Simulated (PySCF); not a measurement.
FH6NOSi2, SMILES N[SiH2]O[SiH2]F. Heavy atoms are numbered as in [SiH2:1]([F:2])[O:3][SiH2:4][NH2:5]. Hydrogens are named by the atom that carries them.

Coordinates come from a PBE0-D3(BJ)/def2-SVP optimisation. The structure was generated by enumeration, and PubChem lists no compound with its InChIKey, so it may never have been made. The values are those of a single conformer.

These are B3LYP/def2-TZVP run with PySCF values and carry that method's errors.

ESP charges are fitted to the potential on shells at 1.4 to 2.0 van der Waals radii. Atomic charges (e), one atom of each kind:

| atom | meta-Löwdin | Mulliken | IAO | ESP fit |
|---|---|---|---|---|
| Si1 (SiH2) | 1.17 | 0.63 | 1.31 | 0.60 |
| F2 | -0.51 | -0.34 | -0.55 | -0.28 |
| O3 | -0.85 | -0.36 | -0.90 | -0.43 |
| Si4 (SiH2) | 0.98 | 0.50 | 1.13 | 0.78 |
| N5 (NH2) | -0.73 | -0.61 | -0.86 | -1.09 |
| H on Si1 | -0.14 | -0.08 | -0.18 | -0.10 |
| H on Si4 | -0.13 | -0.06 | -0.16 | -0.11 |
| H on N5 | 0.24 | 0.23 | 0.27 | 0.42 |

### Question
Give the Mayer and Wiberg (Löwdin basis) orders of the bonds. (The exact figures need the calculation; the answer reports its results.)

### Answer

| bond | Mayer | Wiberg |
|---|---|---|
| Si1–F2 | 1.08 | 1.71 |
| Si1–O3 | 1.19 | 1.65 |
| O3–Si4 | 1.03 | 1.50 |
| Si4–N5 | 1.22 | 1.59 |
